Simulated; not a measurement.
Consider the formal exchange of groups at the Si–H bond: `F[SiH](Cl)S[SiH2]Cl` + `CC(F)OCCF` → `F[Si](F)(Cl)S[SiH2]Cl` + `CCOCCF`.

Computed with an electronic-structure code on PBE0-D4/def2-TZVP structures; ΔE is electronic, products minus reactants. CCSD(T)/CBS adds triple-zeta CCSD(T) − MP2 to the extrapolated MP2 energy (def2 sets, frozen cores). Functionals use def2-TZVPP. B3LYP here is the variant with VWN-RPA as its local correlation; programs differ in this. Each species was taken in one conformer, which may not be the lowest.

```json
{"level": "r2SCAN-D4", "ΔE (kJ/mol)": "-174.8", "difference from CCSD(T)/CBS": "6.9"}
{"level": "PBE0-D4", "ΔE (kJ/mol)": "-171.0", "difference from CCSD(T)/CBS": "10.7"}
{"level": "B3LYP-D4", "ΔE (kJ/mol)": "-174.3", "difference from CCSD(T)/CBS": "7.4"}
{"level": "ωB97M-V", "ΔE (kJ/mol)": "-174.2", "difference from CCSD(T)/CBS": "7.5"}
{"level": "B3LYP", "ΔE (kJ/mol)": "-172.9", "difference from CCSD(T)/CBS": "8.8"}
{"level": "MP2/def2-TZVPP", "ΔE (kJ/mol)": "-186.4", "difference from CCSD(T)/CBS": "-4.7"}
{"level": "SCS-MP2/def2-TZVPP", "ΔE (kJ/mol)": "-183.2", "difference from CCSD(T)/CBS": "-1.5"}
{"level": "CCSD(T)/def2-TZVPP", "ΔE (kJ/mol)": "-177.8", "difference from CCSD(T)/CBS": "3.9"}
{"level": "HF/CBS(def2)", "ΔE (kJ/mol)": "-184.0", "difference from CCSD(T)/CBS": "-2.3"}
{"level": "MP2/CBS(def2)", "ΔE (kJ/mol)": "-190.3", "difference from CCSD(T)/CBS": "-8.6"}
{"level": "CCSD(T)/CBS", "ΔE (kJ/mol)": "-181.7", "difference from CCSD(T)/CBS": "0"}
```

Largest T1 diagnostic among the species: 0.011.

From PBE to PBE0 (25 % exact exchange), in def2-TZVPP and without D4, ΔE moves by −6.9 kJ/mol.

CCSD(T)/CBS has its own doubt, a few kJ/mol and more with outer-core shells, so smaller differences from it don't rank the levels.

Wall-clock times of runs on species here (9 to 15 atoms): PBE0-D4/def2-TZVPP single point (4 runs), 2.3 to 8 s each on 2 to 8 threads, plus one NVIDIA H100 GPU for 3 of the runs; PBE0-D4/def2-TZVP vibrational analysis, 2.9 min on 8 threads. They ran on AMD EPYC 7R13 or Arm Neoverse V1. The hosts and some GPUs were shared, and the program was a development build.
